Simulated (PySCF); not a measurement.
Dipole moment (D) of eight silicon and germanium compounds: PBE beside B3LYP, computed with PySCF for isolated molecules in the bases named; differences from unrounded values. The eight are the first of their class met in an unordered collection, after screening for sound electronic states; none was chosen by its value, except that the dipole had to exceed 0.05 D. Each molecule has one DFT geometry for both levels.

| molecule | basis | B3LYP | PBE | difference |
|---|---|---|---|---|
| C4H8Si2, SMILES C1([SiH2]C=CC=1)[SiH3] | def2-TZVP | 1.31 | 1.30 | -0.01 |
| C₄H₁₀OSi, SMILES CC1([SiH2]O)CC1 | def2-TZVP | 1.80 | 1.77 | -0.03 |
| CH5FOSi2, SMILES F[Si@H]1CO[SiH2]1 | def2-TZVP | 0.89 | 0.78 | -0.11 |
| CH3ClF2OSi, SMILES OC[Si](F)(F)Cl | def2-TZVP | 1.69 | 1.65 | -0.05 |
| CH3Cl2NSi2, SMILES Cl[Si]1(Cl)N=C[SiH2]1 | def2-TZVP | 2.93 | 2.65 | -0.27 |
| Si(F)(H)(SiH3)2 (FH₇Si₃), SMILES F[SiH]([SiH3])[SiH3] | def2-TZVP | 1.26 | 1.17 | -0.08 |
| Si(OMe)(SiH3) (CH6OSi2), SMILES CO[Si][SiH3] (connectivity only; charge and spin as stated), neutral, multiplicity 1 | def2-TZVP | 1.89 | 1.91 | 0.02 |
| Si(F)(Br)(NH2)2 (BrFH4N2Si), SMILES N[Si](N)(F)Br | def2-TZVP | 2.62 | 2.61 | -0.01 |

PBE lies below B3LYP in 7 and above it in 1 of the eight; the mean signed difference is -0.07 and the largest -0.27 D.
